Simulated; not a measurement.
Task: Calculated with a radial shooting solver on a logarithmic mesh with Libxc functionals: scalar-relativistic Kohn-Sham, LDA (Slater exchange, Perdew-Wang correlation), spin-unpolarised, spherical densities, finite nucleus; Fermi nuclear charge, rms radius of each element as measured or else 0.836 A^(1/3) + 0.57 fm. Response by self-consistent Sternheimer equations with the Hartree and adiabatic LDA kernel, the relativistic mass of each level held fixed and spin-orbit coupling left out. For heavy and open-shell atoms this level of theory can miss by tens of per cent. Rank Re, Ag, Dy+, C+, Zr, Ge+, Bk, U, Sg (NIST ground configurations) by static dipole polarisability, largest first.

Result: U 149.1, Bk 122.1, Zr 110.4, Sg 64.43, Dy+ 62.52, Re 56.58, Ag 44.44, Ge+ 18.43, C+ 6.029 bohr^3.

Cost: 9 timed runs behind this needed 0.53 to 4 s of wall time each (median 1.1 s), on one thread (processor not recorded).
